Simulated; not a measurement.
C2H6FNSSi can be A, `N=CC(F)([SiH3])S`, or B, `FC1NC[SiH2]S1`.

Program: an electronic-structure code. Geometries: PBE0-D4/def2-TZVP. ΔE: electronic, gas phase. CBS: MP2 limit from def2 TZ/QZ plus the TZ coupled-cluster correction, frozen cores. Functionals use def2-TZVPP. B3LYP here is the variant with VWN-RPA as its local correlation; programs differ in this. Each species was taken in one conformer, which may not be the lowest.

Task: Which isomer does CCSD(T)/CBS put lower? Give the gap. (An estimate is asked.)

Result: The calculation gave: B, by 36.8 kcal/mol.

Task: Give E(B) − E(A) in kcal/mol with CCSD/def2-TZVPP, B3LYP-D4, B2PLYP, B3LYP, CCSD(T)/def2-TZVPP, PBE0-D4, HF/def2-TZVPP. (Best estimate.)

Result: the program gave: CCSD/def2-TZVPP -35.8, B3LYP-D4 -34.7, B2PLYP -35.4, B3LYP -34.1, CCSD(T)/def2-TZVPP -35.3, PBE0-D4 -40.9, HF/def2-TZVPP -35.2. None reverses the order clearly.

Largest T1 diagnostic: 0.013.

From PBE to PBE0 (25 % exact exchange), in def2-TZVPP and without D4, E(B) − E(A) moves by −3.8 kcal/mol.

Wall-clock times of runs on species here (12 atoms): PBE0-D4/def2-TZVPP single point (2 runs), 4 to 4.3 s each; PBE0-D4/def2-TZVP relaxation (2 runs), 29 to 31 s each. They ran on one NVIDIA H100 GPU, with 2 threads of AMD EPYC 7R13. The hosts and some GPUs were shared, and the program was a development build.
